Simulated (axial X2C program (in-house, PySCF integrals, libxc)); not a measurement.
# What spin–orbit coupling does to McS⁻

All values were computed with an axial X2C code built on PySCF integrals. Spin-free means the one-electron spin-free X2C Hamiltonian; two-component (2c) means X2C with spin–orbit coupling and atomic mean-field two-electron Coulomb and Gaunt terms, so the difference of the two also holds small scalar two-electron terms. Basis: Mc dyall-acv3z [15s17p12d9f1g], S dyall-av3z [9s8p3d2f] (cores contracted in-house); Gaussian nuclei, density fitting, unrestricted open shells. Masses: Mc 290 u (mass number), S 31.972 u.

Spin-free state: M_S = 1, Λ = 0 (beyond evenly filled blocks: π+α, π-α); fragments Mc + S-.

```json
{"level": "PBE0", "Re (Å)": "2.508", "ωe (cm⁻¹)": "350.6", "De (eV)": "2.674", "μ (D)": "-6.52"}
{"level": "TPSSh", "Re (Å)": "2.527", "ωe (cm⁻¹)": "339.6", "De (eV)": "2.789", "μ (D)": "-6.38"}
```

Dipoles are positive if S is the positive end and refer to the centre of mass.

Two-component determinant lowest at the distance of the search:

Ω = 0 (closed shell); fragments Mc + S-.

| level | Re (Å) | ωe (cm⁻¹) | De (eV) | μ (D) |
| --- | --- | --- | --- | --- |
| PBE0 | 2.659 | 275.3 | 1.873 | -10.72 |
| TPSSh | 2.682 | 265.8 | 1.987 | -10.59 |

Question: From the two tables, how do the constants change at the PBE0 level (2c against spin-free)?

Answer: At the PBE0 level Re rises by 0.151 Å and ωe goes down by 75.3 cm⁻¹; De is not compared, since the atomic limits differ or miss part of their spin–orbit lowering.

The state is one determinant whose occupation by symmetry is held fixed; it was picked as the lowest of a PBE0 search that is not exhaustive. Closed shells are restricted here (equal orbitals for both partners); the stretched side of such a curve lies too high. Dissociation energies refer to the lowest single-determinant-based atoms at the same level and basis. A 2c atom that is not at its ground J level misses part of its spin–orbit lowering, and De is too large by that part (0.04 eV or less for light atoms). This holds for PBE0, TPSSh. Other states lie close and PBE0, whose exact exchange favours high spin, may order them wrongly; the determinant shown need not be the ground state. The nearest other spin-free determinant of the search, M_S = 0, Λ = 2, lies 0.52 eV up at the distance of the search. Without a current term, density functionals place determinants with orbital angular momentum somewhat too high. The 2c closed shell (π1/2)² is the Ω = 0⁺ component of the spin-free π² triplet, mixed with the ¹Σ⁺ state; no single spin-free determinant represents it. The highest occupied level of some functionals is positive through self-interaction error; at Hartree–Fock it is bound.

Run times: 4 timed runs behind this (inputs of 2 atoms) took 15 to 27 s of wall time each, on one thread of Arm Neoverse V1. The hosts were shared with other jobs.
